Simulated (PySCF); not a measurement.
Unrelated species, one level of theory. The calculation used TDDFT B3LYP/def2-SVPD, vertical, gas phase, core orbitals frozen in the response (PySCF 2.14.0, density-fitted response routines). Geometries: GFN2-xTB; one conformer of each isolated species. Triplets are in the Tamm–Dancoff approximation. 'Strongest' means the level of largest summed f among the lowest 8 singlets; it needn't be the same kind of state in each.

**Question.** Rank by computed lowest singlet excitation energy, lowest first.
A. `C=C[C@H](NC)[SiH](F)F`
B. `C=C[C@@]1(F)C[C@@H]1C(=O)Cl`
C. `CSc1[nH]ncp1`
D. `CO[SiH2]OC`

**Answer.** C (4.71 eV), B (5.01 eV), A (5.19 eV), D (7.04 eV).

| SMILES | S1 (eV) | first f ≥ 0.01 (nm) | strongest (eV) | f (S1) | LUMO (eV) | S1 mainly |
| --- | --- | --- | --- | --- | --- | --- |
| CSc1[nH]ncp1 | 4.71 | 253 | 4.91 | 0.000 | -0.79 | H→L+1 (97%) |
| C=C[C@@]1(F)C[C@@H]1C(=O)Cl | 5.01 | 248 | 6.76 | 0.027 | -1.73 | H-1→L (70%) |
| C=C[C@H](NC)[SiH](F)F | 5.19 | 187 | 6.79 | 0.001 | -0.53 | H→L (99%) |
| CO[SiH2]OC | 7.04 | 171 | 7.85 | 0.005 | 0.25 | H→L (87%) |

H and L stand for HOMO and LUMO.

- `CSc1[nH]ncp1`: Löwdin shares by element: HOMO sulfur 33%, phosphorus 23%, carbon 18% or more, nitrogen 11% or more; LUMO phosphorus 30%, carbon 29% or more, nitrogen 15% or more, sulfur 13%.
- `C=C[C@@]1(F)C[C@@H]1C(=O)Cl`: Löwdin shares by element: HOMO carbon 73% or more (atoms not listed hold the other 27%); LUMO carbon 39% or more, oxygen 25%, chlorine 10% (atoms not listed hold the other 27%).
- `C=C[C@H](NC)[SiH](F)F`: Löwdin shares by element: HOMO nitrogen 57%, carbon 25% or more (atoms not listed hold the other 18%); LUMO carbon 66% or more, silicon 8% (atoms not listed hold the other 26%).
- `CO[SiH2]OC`: Löwdin shares by element: HOMO oxygen 46%, silicon 16%, hydrogen 12% or more (atoms not listed hold the other 25%); LUMO carbon 24% or more, silicon 21%, oxygen 11% or more, hydrogen 8% or more (atoms not listed hold the other 36%).

Run times: 4 timed runs behind this (TDDFT B3LYP/def2-SVPD; inputs of 12 to 17 atoms) took 17 s to 2.2 min of wall time each, on one thread of Arm Neoverse V2 or Intel Xeon at 2.5 GHz (where recorded). Some hosts were shared, so the times are rough.
